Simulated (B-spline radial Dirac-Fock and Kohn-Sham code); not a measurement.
How the binding energies of Fr⁵⁴⁺ add up

System: francium as Fr⁵⁴⁺, configuration [Ar] 3d10 4s2 4p3; nuclear rms radius 5.6951 fm (A = 223).

Model: Dirac-Fock (average of configuration) total-energy differences with a finite nucleus, the Breit interaction including its frequency dependence, and self-energy and vacuum-polarisation corrections. Program: a radial B-spline solver. Correlation and solid-state effects are left out. Energies are counted from the vacuum level. Subshells whose hole state is unreliable or did not converge are left out.

All terms are in eV, carry their sign (relaxation lowers the binding energy) and add up to the binding energy; ⟨r⟩ is the mean radius of the orbital in the initial state.

| subshell | −ε (Koopmans) | relaxation | Gaunt | retardation | QED | binding energy | ⟨r⟩ (bohr) |
| --- | --- | --- | --- | --- | --- | --- | --- |
| K (1s) | 104879.4 | -60.03 | -438.40 | 41.81 | -210.19 | 104212.6 | 0.015 |
| L1 (2s) | 21791.4 | -22.76 | -53.06 | 4.13 | -33.69 | 21686.0 | 0.061 |
| L3 (2p3/2) | 18143.0 | -23.13 | -58.04 | 13.21 | -4.16 | 18070.9 | 0.060 |
| M1 (3s) | 7570.7 | -4.56 | -11.70 | 1.01 | -8.22 | 7547.2 | 0.157 |
| M3 (3p3/2) | 6552.3 | -4.34 | -12.37 | 2.93 | -1.17 | 6537.3 | 0.164 |
| M4 (3d3/2) | 6055.3 | -6.01 | -9.03 | 0.93 | 0.56 | 6041.8 | 0.142 |
| M5 (3d5/2) | 5909.7 | -5.50 | -6.59 | 1.01 | 0.19 | 5898.8 | 0.146 |
| N1 (4s) | 3632.1 | -0.52 | -4.03 | 0.44 | -2.73 | 3625.3 | 0.314 |
| N2,3 (4p) | 3339.9 | -0.51 | -4.87 | 0.96 | -0.34 | 3335.2 | 0.331 |

For the deepest level, K (1s), the Breit terms make up -0.381 % of the binding energy, QED -0.202 % and orbital relaxation -0.058 %.

Spin-orbit splittings: 3d 143.0 eV.

Going to the tabulated ground configuration of the next ion removes an electron from N2,3 (4p), computed at 3335.2 eV. NIST lists 3257 ± 5 eV as the ionisation energy of this species (theoretical), -78.16 eV from the computed value. Where a p, d or f shell is open in either ion the computed value averages over both j values and all terms, while the table refers to the lowest levels; that difference holds spin-orbit splitting (largest in heavy or highly charged ions), term energies where several electrons share open shells, and correlation, and it can reach 10 % or more.
